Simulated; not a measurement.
Values are calculated unless marked as measured or tabulated.
Trend from Hf2+ to Rn2+: ionisation energy by Delta-SCF between NIST ground configurations, and size. Level of theory: scalar-relativistic Kohn-Sham, r2SCAN, spin-polarised, spherical densities, finite nucleus; open shells are filled with parallel spins first (spin-orbit coupling, left out, can overturn this in heavy ions); meta-GGA in the generalised Kohn-Sham scheme; Fermi nuclear charge, rms radius of each element as measured or else 0.836 A^(1/3) + 0.57 fm (a radial shooting solver on a logarithmic mesh with Libxc functionals).

Hf2+: configuration [Xe] 4f14 5d2; configuration of the ion [Xe] 4f14 5d1; IE (eV) 22.140; NIST (eV) 22.55; kind theory; r at 0.001 e/bohr^3 (bohr) 3.68
Ta2+: configuration [Xe] 4f14 5d3; configuration of the ion [Xe] 4f14 5d2; IE (eV) 24.400; NIST (eV) 23; kind theory; r at 0.001 e/bohr^3 (bohr) 3.71
W2+: configuration [Xe] 4f14 5d4; configuration of the ion [Xe] 4f14 5d3; IE (eV) 26.569; NIST (eV) 26.0; kind semi-emp.; r at 0.001 e/bohr^3 (bohr) 3.69
Re2+: configuration [Xe] 4f14 5d5; configuration of the ion [Xe] 4f14 5d4; IE (eV) 28.676; NIST (eV) 27; kind theory; r at 0.001 e/bohr^3 (bohr) 3.64
Os2+: configuration [Xe] 4f14 5d6; configuration of the ion [Xe] 4f14 5d5; IE (eV) 26.048; NIST (eV) 25; kind theory; r at 0.001 e/bohr^3 (bohr) 3.62
Ir2+: configuration [Xe] 4f14 5d7; configuration of the ion [Xe] 4f14 5d6; IE (eV) 28.707; NIST (eV) 28; kind theory; r at 0.001 e/bohr^3 (bohr) 3.58
Pt2+: configuration [Xe] 4f14 5d8; configuration of the ion [Xe] 4f14 5d7; IE (eV) 31.096; NIST (eV) 29; kind theory; r at 0.001 e/bohr^3 (bohr) 3.53
Au2+: configuration [Xe] 4f14 5d9; configuration of the ion [Xe] 4f14 5d8; IE (eV) 33.370; NIST (eV) 30; kind theory; r at 0.001 e/bohr^3 (bohr) 3.48
Hg2+: configuration [Xe] 4f14 5d10; configuration of the ion [Xe] 4f14 5d9; IE (eV) 35.578; NIST (eV) 34.49; kind exp.; r at 0.001 e/bohr^3 (bohr) 3.42
Tl2+: configuration [Xe] 4f14 5d10 6s1; configuration of the ion [Xe] 4f14 5d10; IE (eV) 30.202; NIST (eV) 29.852; kind exp.; r at 0.001 e/bohr^3 (bohr) 3.59
Pb2+: configuration [Hg]; configuration of the ion [Xe] 4f14 5d10 6s1; IE (eV) 31.917; NIST (eV) 31.937; kind exp.; r at 0.001 e/bohr^3 (bohr) 3.67
Bi2+: configuration [Hg] 6p1; configuration of the ion [Hg]; IE (eV) 23.412; NIST (eV) 25.571; kind exp.; r at 0.001 e/bohr^3 (bohr) 3.91
Po2+: configuration [Hg] 6p2; configuration of the ion [Hg] 6p1; IE (eV) 26.346; NIST (eV) 27; kind semi-emp.; r at 0.001 e/bohr^3 (bohr) 4.00
At2+: configuration [Hg] 6p3; configuration of the ion [Hg] 6p2; IE (eV) 28.954; NIST (eV) 26.58; kind semi-emp.; r at 0.001 e/bohr^3 (bohr) 4.00
Rn2+: configuration [Hg] 6p4; configuration of the ion [Hg] 6p3; IE (eV) 28.131; NIST (eV) 29; kind semi-emp.; r at 0.001 e/bohr^3 (bohr) 3.99

Reference values: NIST Atomic Spectra Database (exp. = measured, semi-emp. = semi-empirical, theory = theoretical value adopted there). Open shells are spherical and high-spin; term and fine-structure splittings are not resolved. Spin-orbit splitting is averaged out at the scalar-relativistic level.

Time and hardware: 30 timed runs behind this took 0.3 to 0.35 s of wall time each (median 0.32 s), on one thread (processor not recorded).
